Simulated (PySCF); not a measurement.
A GIAO shielding run with PySCF (density fitting, non-relativistic, gas phase) on SMILES C([SiH2]CC(=C)F)CC#N, C6H10FNSi:

```
$ OMP_NUM_THREADS=1 python probes_run.py task.json out

{"job": {"kind": "nmr", "xc": "PBE0", "basis": "pcSseg-1"}, "charge": 0, "multiplicity": 1}
C      3.721101     0.308271     0.329396
C      2.729308    -0.166657    -0.400142
F      2.881255    -1.372130    -1.009968
C      1.392662     0.423132    -0.637178
Si     0.042053    -0.626518     0.220290
C     -1.600034     0.327115     0.069367
C     -2.727495    -0.369436     0.836242
C     -3.957078     0.370097     0.710713
N     -4.914424     0.983496     0.589926
H      4.643560    -0.231566     0.441869
H      3.631203     1.255342     0.825691
H      1.386390     1.449466    -0.277101
H      1.200020     0.440231    -1.711066
H     -0.078730    -1.935245    -0.427908
H      0.387645    -0.787755     1.639018
H     -1.893915     0.424771    -0.977381
H     -1.488929     1.342634     0.454326
H     -2.476429    -0.447036     1.897083
H     -2.887966    -1.378963     0.449689
```

Hardware: 1 thread of an Arm Neoverse V2, shared host. The job also computes population analyses, field gradients.

Question: How large is the calculation?

Answer: 76 electrons, 210 basis functions and 1104 auxiliary functions.

Question: How long does it take, and how much memory does it need?

Answer: 33 s of wall time, with 14 SCF cycles and 5 response iterations; peak memory 0.93 GiB. Times on a shared host scatter by some tens of per cent.
